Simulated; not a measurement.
C2H6O2, SMILES OCCO.

Geometry optimised at B3LYP-D3(BJ)/def2-SVP. The values are those of a single conformer.

Two levels are set side by side: PBE/def2-SVPD and CAM-B3LYP/def2-SVPD. Energy differences of separate SCF runs at the same geometry; the states with an electron removed or added have multiplicity 2 and 2. Differences are taken from unrounded values.

```
quantity                           CAM-B3LYP
---------------------------------  ---------
vertical ionisation energy (eV)        10.56
vertical singlet–triplet gap (eV)       7.05
```

Q: What does PBE give, and how far is it from CAM-B3LYP? (Estimate from the structure and the level; the computed values follow.)

A: 
```csv
quantity,PBE,PBE minus CAM-B3LYP
vertical ionisation energy (eV),9.86,-0.70
vertical singlet–triplet gap (eV),6.26,-0.79
```
